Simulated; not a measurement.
Reactions of CH5PZn, SMILES `[CH3][Zn][PH2]`.

Computed with an electronic-structure code on PBE0-D4/def2-TZVP structures; ΔE is electronic, products minus reactants. CCSD(T)/CBS is the MP2 limit (def2-TZVPP, def2-QZVPP) plus CCSD(T) − MP2 in def2-TZVPP, frozen cores. This one scheme is used for every species, atoms too. DFT in def2-TZVPP. No spin–orbit coupling; open shells (•) take unrestricted orbitals. Spin–orbit coupling would lower the free atoms: a little for C. Elements past krypton have def2 core potentials. For Br, Sb, Te outer-core shells are correlated without core-valence functions, so the limit isn't a true one: a few kJ/mol of doubt a bond, and 10 to 20 or more in all where bonds break to atoms. Scalar relativity is left out up to krypton. Each species was taken in one conformer, which may not be the lowest. Close contacts that the SMILES don't draw, and that count in the energies: Cl···Zn 2.90 Å in `[CH3][Zn][S][Si](Cl)(Cl)Cl`.

| reaction | LDA (SPW92) (eV) | CCSD/CBS(def2) (eV) | revPBE-D4 (eV) | B2PLYP (eV) | CCSD(T)/CBS(def2) (eV) |
| --- | --- | --- | --- | --- | --- |
| `[CH3][Zn][PH2]` → C• + 5 H• + P• + Zn (atom) | 27.05 | 23.47 | 23.53 | 23.49 | 23.77 |
| `[CH3][Zn][PH2]` + H₂Te → `[CH3][Zn][TeH]` + PH₃ | -0.65 | -0.82 | -0.66 | -0.77 | -0.80 |
| `[CH3][Zn][PH2]` + `N=CO` → `[CH3][Zn][O]C=N` + PH₃ | 0.17 | 0.03 | 0.11 | 0.00 | 0.04 |
| `[CH3][Zn][PH2]` + H₂Te → `P[TeH]` + `[CH3][ZnH]` | 0.27 | 0.27 | 0.19 | 0.24 | 0.26 |
| `[CH3][Zn][PH2]` + `[OH][SbH2]` → `P[O][SbH2]` + `[CH3][ZnH]` | 0.75 | 0.70 | 0.72 | 0.65 | 0.72 |
| `[CH3][Zn][PH2]` + `S[Si](Cl)(Cl)Cl` → `[CH3][Zn][S][Si](Cl)(Cl)Cl` + PH₃ | -0.70 | -0.81 | -0.69 | -0.75 | -0.82 |
| `[CH3][Zn][PH2]` + `C#CO` → `C#C[O][Zn][CH3]` + PH₃ | -0.22 | -0.36 | -0.26 | -0.41 | -0.35 |
| `[CH3][Zn][PH2]` + HBr → `[CH3][Zn][Br]` + PH₃ | -0.96 | -1.20 | -0.98 | -1.16 | -1.15 |
| `[CH3][Zn][PH2]` + `F[Si](F)(F)S` → `[CH3][Zn][S][Si](F)(F)F` + PH₃ | -0.66 | -0.79 | -0.68 | -0.75 | -0.78 |
| `[CH3][Zn][PH2]` + H₂S → `PS` + `[CH3][ZnH]` | 0.53 | 0.57 | 0.46 | 0.52 | 0.58 |

Largest T1 diagnostic: 0.017, for Zn (atom).

Wall-clock times of runs on species here (2 to 10 atoms): revPBE-D4/def2-TZVPP single point (20 runs), 0.15 to 3.1 s each on 2 to 4 threads, plus one NVIDIA H100 GPU for 2 of the runs; PBE0-D4/def2-TZVPP single point (20 runs), 0.25 to 5.5 s each on 2 to 4 threads, plus one NVIDIA H100 GPU for 2 of the runs; CCSD(T)/def2-QZVPP single point (7 runs), 3 s to 9.2 min each on 2 to 4 threads; PBE0-D4/def2-TZVP vibrational analysis (20 runs), 1.5 s to 2.9 min each on 2 to 4 threads, plus one NVIDIA H100 GPU for 3 of the runs. They ran on various AMD EPYC and Arm Neoverse processors (where recorded). Some hosts and some GPUs were shared with other jobs. The program was a development build.
